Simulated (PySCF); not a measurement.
## Electron correlation in At⁺ (astatine, charge +1)

Starting occupation: [Xe] 4f14 5d10 6s2 6p4, 6p1/2 with m_j = -1/2, +1/2, 6p3/2 with m_j = +1/2, +3/2. All numbers are calculated (PySCF 2.14, X2C-1e with screened-nucleus spin-orbit coupling, Gaussian nucleus, in x2c-SVPall-2c with one added diffuse shell each of s, p type (8s12p7d2f, 93 functions)). Frozen: [Kr] 4d10 4f14; 24 electrons correlated; the 22 highest virtual spinors left out.

MP2 pair energies summed by pair of shells (mhartree):

```tsv
pair	energy	share (%)
5d3/2-5d5/2	-95.29	23.7
5d5/2-5d5/2	-71.20	17.7
5d3/2-5d3/2	-31.71	7.9
5d5/2-6s1/2	-26.75	6.7
5d3/2-6s1/2	-17.63	4.4
6p1/2-6p3/2	-14.04	3.5
5d5/2-6p1/2	-13.71	3.4
5d5/2-6p3/2	-13.52	3.4
6p3/2-6s1/2	-12.87	3.2
5d5/2-5p3/2	-11.21	2.8
5p3/2-5p3/2	-9.77	2.4
5d3/2-6p1/2	-8.92	2.2
5d3/2-6p3/2	-8.19	2.0
6p1/2-6s1/2	-8.13	2.0
5p1/2-5p3/2	-7.86	2.0
5d3/2-5p3/2	-7.25	1.8
6p1/2-6p1/2	-5.84	1.5
5d5/2-5s1/2	-4.73	1.2
5d5/2-5p1/2	-4.53	1.1
6p3/2-6p3/2	-4.20	1.0
6s1/2-6s1/2	-4.03	1.0
5d3/2-5p1/2	-3.02	0.8
5d3/2-5s1/2	-2.99	0.7
5p3/2-6p1/2	-2.58	0.6
5p3/2-6s1/2	-2.47	0.6
5p1/2-5p1/2	-1.96	0.5
5p3/2-5s1/2	-1.86	0.5
5p3/2-6p3/2	-1.44	0.4
5s1/2-5s1/2	-1.12	0.3
5p1/2-5s1/2	-0.85	0.2
```

Total MP2 correlation energy: -402.19 mhartree.

This basis was not built for core-valence correlation, so the inner-shell part is incomplete.

Time and hardware: the PySCF run behind this took 1.6 s on one thread of Arm Neoverse N1. The host was shared, so the time is rough. Work shared with other runs, such as the integrals, isn't counted.
